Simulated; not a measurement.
Reactions of CH$_{6}$OSn (`C[O][SnH3]`).

Computed with an electronic-structure code on PBE0-D4/def2-TZVP structures; ΔE is electronic, products minus reactants. CCSD(T)/CBS is the MP2 limit (def2-TZVPP, def2-QZVPP) plus CCSD(T) − MP2 in def2-TZVPP, frozen cores. This one scheme is used for every species. DFT in def2-TZVPP. def2 core potentials past Kr. For I, Se, Sn outer-core shells are correlated without core-valence functions, which leaves a few kJ/mol of doubt a bond. Scalar relativity is left out up to krypton. One conformer a species, not always the lowest.

```tsv
reaction	PBE-D4 (kcal/mol)	ωB97X-V (kcal/mol)	HF/CBS(def2) (kcal/mol)	CCSD(T)/CBS(def2) (kcal/mol)
`C[O][SnH3]` + `CCO` → `CC[O][SnH3]` + CH₃OH	-0.3	-0.3	-0.3	-0.8
`C[O][SnH3]` + HI → `[SnH3][I]` + CH₃OH	-23.5	-23.0	-26.5	-24.3
`C[O][SnH3]` + `[AlH2][SH]` → `[AlH2][S][SnH3]` + CH₃OH	-13.2	-12.1	-12.4	-13.3
`C[O][SnH3]` + `C=CCCC` → `C=CCCCC` + `[OH][SnH3]`	-12.5	-12.6	-9.7	-13.6
`C[O][SnH3]` + `[SiH3]S` → `[SiH3][S][SnH3]` + CH₃OH	-13.6	-12.1	-12.0	-13.3
`C[O][SnH3]` + `CO[SiH2]N` → `CN[SiH2]OC` + `[OH][SnH3]`	-4.3	-3.8	-2.5	-4.0
`C[O][SnH3]` + `C[SeH]` → `C[Se][SnH3]` + CH₃OH	-15.2	-13.4	-13.9	-15.0
`C[O][SnH3]` + `C[SiH](F)F` → `C[Si](F)(F)[SnH3]` + CH₃OH	-2.9	0.8	4.6	1.0
```

Largest T1 diagnostic: 0.014, for `[OH][SnH3]`.

Wall-clock times of runs on species here: CCSD(T)/def2-QZVPP single point (5 runs), 2.6 s to 1.9 min each. They ran on 2 to 4 threads of AMD EPYC 7R13 or Arm Neoverse V1 (where recorded), plus one NVIDIA H100 GPU for one of the runs. Some shared hosts and GPUs; development build.
